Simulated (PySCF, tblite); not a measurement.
Isomers of [C6H12OP]+ (charge +1). Calculated harmonic vibrations of the isolated species, GFN2-xTB (tblite), most abundant isotopes, no scaling. Errors from tens to a few hundred cm⁻¹ against measured bands are possible. Modes of hydrogen on phosphorus can be 10 to 20 % off. One conformer each.

Electronic energies: PBE0/pcSseg-1 single points on the GFN2-xTB geometries (PySCF, gas phase).

| SMILES | electronic energy, lowest = 0 (kcal/mol) |
| --- | --- |
| C[PH+]1CCC(=O)CC1 | 0.0 |
| C=C[PH+]1CCOCC1 | 31.4 |
| C=C[C@@H]1C[P@+]1(C)CO | 46.7 |
| C/C=C\[PH2+]CC(C)=O | 27.3 |

Question: How do GFN2-xTB zero-point energies change the relative energies?

Answer: 
```
                SMILES  ZPE (kcal/mol)  of it from modes above 1550 cm⁻¹  electronic (kcal/mol)  with ZPE, lowest = 0 (kcal/mol)  lowest mode (cm⁻¹)  rings
     C[PH+]1CCC(=O)CC1           103.5                              52.8                    0.0                              0.0                  57      1
   C/C=C\[PH2+]CC(C)=O           100.5                              54.7                   27.3                             24.3                  34      0
       C=C[PH+]1CCOCC1           103.6                              52.9                   31.4                             31.4                  50      1
C=C[C@@H]1C[P@+]1(C)CO           101.6                              54.9                   46.7                             44.9                  45      1
```

The zero-point energies span 3.1 kcal/mol, from `C/C=C\[PH2+]CC(C)=O` to `C=C[PH+]1CCOCC1`. The order is unchanged.

Question: And how do the electronic energies of GFN2-xTB itself compare?

Answer: `C[PH+]1CCC(=O)CC1` 0.0; `C/C=C\[PH2+]CC(C)=O` 18.0; `C=C[PH+]1CCOCC1` 19.4; `C=C[C@@H]1C[P@+]1(C)CO` 47.8 kcal/mol, lowest = 0. Against the energies above, taken from the same isomer `C[PH+]1CCC(=O)CC1`, the largest difference is 12.0 kcal/mol.

Question: What do entropy and thermal enthalpy add at 298.15 K and 1 bar (rigid rotor, harmonic oscillator, one conformer each)?

Answer: 
```json
{"SMILES": "C[PH+]1CCC(=O)CC1", "point group": "Cs", "symmetry number": "1", "S (cal/(mol K))": "93.9", "H − H(0) (kcal/mol)": "6.45", "ZPE + H − H(0) − TS (kcal/mol)": "81.9"}
{"SMILES": "C/C=C\\[PH2+]CC(C)=O", "point group": "C1", "symmetry number": "1", "S (cal/(mol K))": "103.5", "H − H(0) (kcal/mol)": "7.42", "ZPE + H − H(0) − TS (kcal/mol)": "77.0"}
{"SMILES": "C=C[PH+]1CCOCC1", "point group": "C1", "symmetry number": "1", "S (cal/(mol K))": "94.6", "H − H(0) (kcal/mol)": "6.42", "ZPE + H − H(0) − TS (kcal/mol)": "81.8"}
{"SMILES": "C=C[C@@H]1C[P@+]1(C)CO", "point group": "C1", "symmetry number": "1", "S (cal/(mol K))": "103.5", "H − H(0) (kcal/mol)": "7.58", "ZPE + H − H(0) − TS (kcal/mol)": "78.3"}
```

Wall-clock times with 20 atoms in the input, where recorded: PBE0/pcSseg-1 NMR shielding in PySCF (4 runs), 34 to 97 s each. They ran on one thread of Arm Neoverse N1 or Arm Neoverse V1 (where recorded). The times give a sense of scale. Some hosts were shared, so the times are rough.
